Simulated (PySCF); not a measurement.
# Pu²⁺ (plutonium, charge +2) across methods

[Rn] 5f6, high-spin 7F determinant. Computed with PySCF 2.14 in cc-pVDZ-X2C, with scalar relativity by spin-free X2C-1e.

```json
{"method": "r2SCAN", "E (hartree)": "-29573.65", "mean ε 6p α (eV)": "-37.425", "mean ε 6p β (eV)": "-34.710", "mean ε 5f α (eV)": "-16.224", "Σ⟨r²⟩ (bohr²)": "56.46", "⟨S²⟩": "12.004"}
{"method": "PBE", "E (hartree)": "-29574.47", "mean ε 6p α (eV)": "-36.789", "mean ε 6p β (eV)": "-34.272", "mean ε 5f α (eV)": "-16.145", "Σ⟨r²⟩ (bohr²)": "56.70", "⟨S²⟩": "12.002"}
{"method": "PBE0", "E (hartree)": "-29573.71", "mean ε 6p α (eV)": "-38.626", "mean ε 6p β (eV)": "-35.805", "mean ε 5f α (eV)": "-17.906", "Σ⟨r²⟩ (bohr²)": "56.41", "⟨S²⟩": "12.003"}
{"method": "UHF", "E (hartree)": "-29565.62464", "mean ε 6p α (eV)": "-43.206", "mean ε 6p β (eV)": "-39.016", "mean ε 5f α (eV)": "-22.431", "Σ⟨r²⟩ (bohr²)": "56.14", "⟨S²⟩": "12.009"}
{"method": "LDA", "E (hartree)": "-29557.37", "mean ε 6p α (eV)": "-36.978", "mean ε 6p β (eV)": "-34.653", "mean ε 5f α (eV)": "-16.258", "Σ⟨r²⟩ (bohr²)": "56.70", "⟨S²⟩": "12.002"}
```

Spin-orbit coupling, absent here, splits the open shell strongly.
